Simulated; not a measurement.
Reactions of `O[SiH](O)[O][AlH2]`.

Computed with an electronic-structure code on PBE0-D4/def2-TZVP structures; ΔE is electronic, products minus reactants. CBS: MP2 limit from def2 TZ/QZ plus the TZ coupled-cluster correction, frozen cores. This one scheme is used for every species. Double bonds are as drawn, so ΔE can hold a change between cis and trans. DFT in def2-TZVPP. B3LYP here is the variant with VWN-RPA as its local correlation; programs differ in this. For Ge outer-core shells are correlated without core-valence functions, which leaves a few kJ/mol of doubt a bond. Scalar relativity is left out up to krypton. Each species was taken in one conformer, which may not be the lowest. Close contacts that the SMILES don't draw, and that count in the energies: Al···F 2.01 Å in `CB(F)[NH][AlH2]`.

| reaction | B3LYP-D4 (kcal/mol) |
| --- | --- |
| `O[SiH](O)[O][AlH2]` + `CB(N)F` → `CB(F)[NH][AlH2]` + `O[SiH](O)O` | 18.7 |
| `O[SiH](O)[O][AlH2]` + `[OH][GeH3]` → `O[SiH](O)[O][GeH3]` + `[OH][AlH2]` | 1.0 |
| `O[SiH](O)[O][AlH2]` + `C[Si](F)(F)F` → `O[SiH](O)[Si](F)(F)F` + `C[O][AlH2]` | 65.6 |
| `O[SiH](O)[O][AlH2]` + `C=C=N` → `C=C=[N][AlH2]` + `O[SiH](O)O` | 9.1 |
| `O[SiH](O)[O][AlH2]` + `[OH][GeH2][OH]` → `[OH][GeH2][O][SiH](O)O` + `[OH][AlH2]` | -1.5 |
| `O[SiH](O)[O][AlH2]` + `O[SiH]([SiH3])[GeH3]` → `O[SiH]([SiH3])[O][AlH2]` + `O[SiH](O)[GeH3]` | 5.7 |
| `O[SiH](O)[O][AlH2]` + `CN(C)P` → `CN(C)[SiH](O)O` + `[AlH2][O]P` | 14.3 |
| `O[SiH](O)[O][AlH2]` + `O/C=N/[SiH3]` → `[AlH2][O]/C=N\[SiH3]` + `O[SiH](O)O` | 10.4 |
| `O[SiH](O)[O][AlH2]` + `FBC[SiH3]` → `O[SiH]([SiH3])[O][AlH2]` + `OCBF` | 56.2 |
| `O[SiH](O)[O][AlH2]` + `O[SiH2]S[SiH](O)O` → `O[SiH](O)S[SiH](O)O` + `O[SiH2][O][AlH2]` | 1.2 |

(1) Give the CCSD(T)/CBS values in the same order. (Best estimate.)

Largest T1 diagnostic: 0.015, for `C=C=[N][AlH2]`.

Answers

(1) The calculation gave: 16.2, 0.8, 69.7, 9.9, -1.3, 6.5, 15.6, 10.5, 59.4, 1.6 kcal/mol.

Wall times of runs on species here (5 to 15 atoms): PBE0-D4/def2-TZVPP single point (27 runs), 0.4 to 6 s each on 2 to 4 threads, plus one NVIDIA H100 GPU for 5 of the runs; PBE0-D4/def2-TZVP vibrational analysis (17 runs), 11 s to 3.4 min each on 2 to 4 threads. They ran on various AMD EPYC, Arm Neoverse and Intel Xeon processors (where recorded). Some hosts and some GPUs were shared, and the program was a development build.
